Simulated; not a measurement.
`C=[N][Al]([SiH3])[SiH3]` + H₂ → `C=[N][AlH][SiH3]` + SiH₄  (hydrogenolysis of the Al–Si bond)

Isolated molecules relaxed with PBE0-D4/def2-TZVP; ΔE leaves out vibrations. CCSD(T)/CBS adds triple-zeta CCSD(T) − MP2 to the extrapolated MP2 energy (def2 sets, frozen cores). This one scheme is used for every species. DFT in def2-TZVPP. One conformer a species, not always the lowest.

`C=[N][Al]([SiH3])[SiH3]`:

```xyz
13

C     2.736    0.780   -0.136
N     1.542    0.440   -0.077
Al   -0.138   -0.039    0.007
Si   -0.790   -1.299    2.004
Si   -1.536    0.636   -1.888
H     3.098    1.736    0.273
H     3.507    0.148   -0.602
H    -1.393   -2.614    1.640
H     0.366   -1.565    2.906
H    -1.818   -0.560    2.793
H    -0.789    1.469   -2.872
H    -2.719    1.423   -1.433
H    -2.066   -0.554   -2.615
```

H₂:

Cartesian coordinates in Å:
```
H 0.277 -0.001 -0.250
H -0.277 0.001 0.250
```

`C=[N][AlH][SiH3]`:

```xyz
10

C    -1.591   -1.830    0.714
N    -0.521   -1.296    0.379
Al    0.963   -0.498   -0.092
Si    0.794    1.895   -0.564
H    -1.915   -1.896    1.764
H    -2.284   -2.275   -0.017
H     2.263   -1.399   -0.166
H     1.686    2.692    0.328
H     1.202    2.205   -1.965
H    -0.596    2.402   -0.379
```

SiH₄:

Cartesian coordinates in Å:
```
Si 0.000 0.000 0.000
H 1.216 -0.714 0.464
H -0.769 -0.878 -0.917
H 0.396 1.238 -0.717
H -0.843 0.353 1.170
```

```tsv
species	B97M-V energy (Eh)
`C=[N][Al]([SiH3])[SiH3]`	-918.92162
H₂	-1.17250
`C=[N][AlH][SiH3]`	-628.28974
SiH₄	-291.81115
```

Q: Work out ΔE.

A: ΔE = (-628.28974) + (-291.81115) − (-918.92162) − (-1.17250) = -0.00677 Eh = -17.8 kJ/mol. CCSD(T)/CBS gives -7.9 kJ/mol.

Largest T1 diagnostic among the species: 0.016.

In def2-TZVPP, CCSD(T) changes the Hartree–Fock value by +31.0 kJ/mol (the triples alone add +5.8 kJ/mol) and MP2 changes it by +30.1 kJ/mol. The D4 term adds +8.4 kJ/mol with B3LYP and +5.0 kJ/mol with PBE0; it sums over pairs of atoms, weighted by their polarisabilities, and B3LYP, whose exchange is more repulsive, gets the larger term. From r2SCAN to r2SCAN0 (25 % exact exchange), in def2-TZVPP and without D4, ΔE moves by −4.8 kJ/mol.

B3LYP here is the variant with VWN-RPA as its local correlation; programs differ in this.

Wall times of runs on species here (2 to 13 atoms): PBE0-D4/def2-TZVPP single point (4 runs), 0.05 to 3.8 s each; B97M-V/def2-TZVPP single point (4 runs), 0.15 to 12 s each; CCSD(T)/def2-TZVPP single point (4 runs), 0.1 s to 3.4 min each; PBE0-D4/def2-TZVP vibrational analysis (4 runs), 0.15 s to 4.7 min each; PBE0-D4/def2-TZVP relaxation (4 runs), 0.15 s to 7.6 min each. They ran on 2 to 4 threads of Arm Neoverse V2 or Intel Xeon 6975P-C (where recorded). Some hosts were shared, so the times are rough. The program was a development build.
